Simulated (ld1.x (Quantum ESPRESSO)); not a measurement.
## Varying the TM potential for astatine (At)

Base potential:

| Property | Result |
| --- | --- |
| Element | astatine (At) |
| Generator | ld1.x (Quantum ESPRESSO) 7.5 |
| Type | norm-conserving Troullier–Martins (Kleinman–Bylander form) |
| Functional | LDA (PZ) |
| Relativity | scalar-relativistic |
| Frozen core | [Xe] 4f14 5d10 |
| Valence charge | 7 |
| Reference configuration | 6s1.75 6p5.25 |
| Partial waves | 6s (bound): rc 1.35 bohr; 6d channel at 0.4 Ry: rc 1.90 bohr; 6p (bound): rc 1.80 bohr |
| Local potential | the p channel |
| Core correction | none |

Cutoffs, loose and tight: the cutoffs (Ry, on a coarse ladder) from which the occupation-weighted sum of valence levels, in a spherical-Bessel basis at the reference potential, stays within 10 and 1 mRy of its value at 400 Ry. They do not see the model core or the augmentation charge, which bear on the density cutoff. Test errors are all-electron minus pseudo excitation energies from the reference, over the configurations 6s2 6p5; 6s2 6p4; 6s2 6p3; 6s2 6p5.3; 6s1 6p6; 6s2 6p1; 6s2 6p2 (two spin-polarised tests are not counted in the largest error). A dash means not determined; rows that change the core or the reference have their own tests.

A true bound ghost makes a file unfit for plane-wave use even where its test errors are small: the radial tests pick states by their node count and pass the ghost by.

| change | outcome | cutoff, loose | cutoff, tight | bound ghosts | largest test error (meV) |
| --- | --- | --- | --- | --- | --- |
| base | generated | 100 Ry | 200 Ry | d, s | -11 |
| core [Xe] 4f14, valence charge 17; reference 5d10 6s2 6p5; waves now 6s (bound): rc 1.30 bohr; 6p (bound): rc 1.80 bohr; 5d (bound): rc 1.75 bohr; 5f channel at 0.2 Ry: rc 1.40 bohr; local potential all-electron potential smoothed inside 1.00 bohr (lloc = -1); core correction Bessel-smoothed model core inside 0.85 bohr | generated | 140 Ry | 230 Ry | s, p | +363 |
| wave 6d channel at 0.4 Ry: rc 1.90 bohr becomes 6d channel at 5.75 Ry: rc 1.90 bohr | generated | 100 Ry | 200 Ry | s | -11 |
| functional revPBE | generated | 100 Ry | 200 Ry | d, s | -308 |
| wave 6s (bound): rc 1.35 bohr becomes 6s (bound): rc 1.66 bohr | generated | 40 Ry | 90 Ry | d, s | +39 |
| type ultrasoft; waves now 6s (bound): rcut 1.15, rcutus 1.35 bohr; 6s channel at 1.3 Ry: rcut 1.15, rcutus 1.35 bohr; 6p (bound): rcut 1.55, rcutus 1.80 bohr; 6p channel at -0.05 Ry: rcut 1.55, rcutus 1.80 bohr; 6d channel at 0.4 Ry: rc 1.90 bohr; local potential the d channel; augmentation PSQ, inside the norm-conserving radii | failed: chargeps: negative rho | – | – | – | – |
| wave 6d channel at 0.4 Ry: rc 1.90 bohr becomes 6d channel at 0.4 Ry: rc 2.40 bohr | generated | 100 Ry | 200 Ry | s | -11 |
| reference 6s2 6p5 | generated | 100 Ry | 200 Ry | d, s | -31 |
| core correction a·sin(br)/r model core inside 1.44 bohr | generated | 100 Ry | 200 Ry | d, s | -422 |
| wave 6p (bound): rc 1.80 bohr becomes 6p (bound): rc 2.04 bohr | generated | 100 Ry | 200 Ry | d | +175 |

Run times: 10 timed runs behind this (1 unconverged or failed) lasted 0.49 to 3.5 s of wall time each (median 2.1 s), on one thread (processor not recorded).
